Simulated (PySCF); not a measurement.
Polarisability and C₆ of Fm(59+) (fermium, charge +59)

[Kr] 4d5, high-spin 6S determinant. Computed with PySCF 2.14 in an even-tempered Gaussian basis (17 s from 8.9 bohr⁻², ratio 2.5; 11 p from 12 bohr⁻², ratio 2.5; 8 d from 12 bohr⁻², ratio 2.5; 4 f from 51 bohr⁻², ratio 2.7; 3 g from 76 bohr⁻², ratio 2.7), with the non-relativistic Hamiltonian (point nucleus). Coupled (time-dependent) response in atomic units; α is the mean over directions.

```tsv
method	mean α (bohr³)	C₆ (like pair)	S(−4)
UHF	0.01214	0.001686	0.0001004
PBE0	0.01210	0.001681	9.950e-05
```

S(−4) is the Cauchy moment in α(ω) = α(0) + S(−4) ω² + …

α(iu) at PBE0:

| u (hartree) | α(iu) (bohr³) |
| --- | --- |
| 0 | 0.01210 |
| 2.00 | 0.01172 |
| 4.00 | 0.01074 |
| 8.00 | 0.008292 |
| 12.0 | 0.006360 |
| 16.0 | 0.005073 |
| 20.0 | 0.004214 |
| 30.0 | 0.002998 |
| 40.0 | 0.002364 |
| 60.0 | 0.001688 |
| 100 | 0.001063 |

A single London oscillator, α(iu) = α/(1 + u²/ω²), gives C₆ = (3/4) ω α². Matching the computed C₆ needs ω = 4 × 0.001681 / (3 × 0.01210²) = 15.3 hartree.

For an ion, C₆ is the dispersion term alone; charge-induced terms of lower order in 1/R come first.

A non-relativistic calculation at this Z misses sizeable relativistic shifts. Spin-orbit coupling, which splits the p, d and f shells strongly at this Z, is absent. Spin-orbit coupling is strong in this species (close to jj coupling), so the high-spin LS determinant is a model state, not a physical level.
